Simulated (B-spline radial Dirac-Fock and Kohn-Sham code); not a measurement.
**Cf⁸⁸⁺: scattering cross sections and density moments**

System: californium as Cf⁸⁸⁺, [He] 2s2 2p6.

Input of the calculation (task.json; shells as n, l, electrons):

```json
{"items": [{
  "Z": 98,
  "q": 88,
  "cfg": [[1, 0, 2], [2, 0, 2], [2, 1, 6]],
  "A": 251,
  "rrms": 5.8435,
  "do": ["scatter"],
  "s": [0.0, 0.05, 0.1, 0.15, 0.2, 0.25, 0.3, 0.35, 0.4, 0.45, 0.5, 0.6, 0.7, 0.8, 0.9, 1.0, 1.1, 1.2, 1.4, 1.6, 1.8, 2.0, 2.5, 3.0, 3.5, 4.0, 5.0, 6.0],
  "pz": [0, 0.1, 0.2, 0.3, 0.4, 0.5, 0.6, 0.8, 1.0, 1.2, 1.4, 1.6, 1.8, 2.0, 2.5, 3.0, 4.0, 5.0, 7.0, 10.0, 15.0, 20.0, 30.0, 40.0, 60.0, 100.0],
  "hv_scatter": [5000, 8047.8, 10000, 17479.3, 100000, 200000, 500000, 1000000]
}]}
```

Run with: `python xray_run.py task.json out`

These are calculated numbers from a radial B-spline solver; the model is relativistic Hartree-Fock (Dirac-Fock) wave functions, averaged over the configuration.

```
Sum of ⟨r⟩                          : 0.4108 bohr
Sum of ⟨r²⟩                         : 0.02344 bohr²
Sum of ⟨1/r⟩                        : 518.65 per bohr
Langevin diamagnetic susceptibility : -0.0186 × 10⁻⁶ cm³/mol
Lamb shielding (α²/3)Σ⟨1/r⟩         : 9206 ppm
```

Coherent scattering is the Thomson cross section weighted by f₀², without anomalous dispersion; incoherent scattering is Klein-Nishina weighted by S. The Lamb formula is the non-relativistic shielding expression. Electron correlation is left out. A dash stands where the photon energy is too low for the impulse approximation behind that column.

```tsv
hν (keV)	coherent (b)	incoherent (b)	incoherent per electron (b)
5	66.34	–	–
8.0478	66.04	–	–
10	65.78	–	–
17.4793	64.31	–	–
100	29.99	–	–
200	11.81	–	–
500	2.738	2.391	0.239
1000	0.7838	1.944	0.194
```

Incoherent scattering overtakes coherent scattering between 500 and 1000 keV.
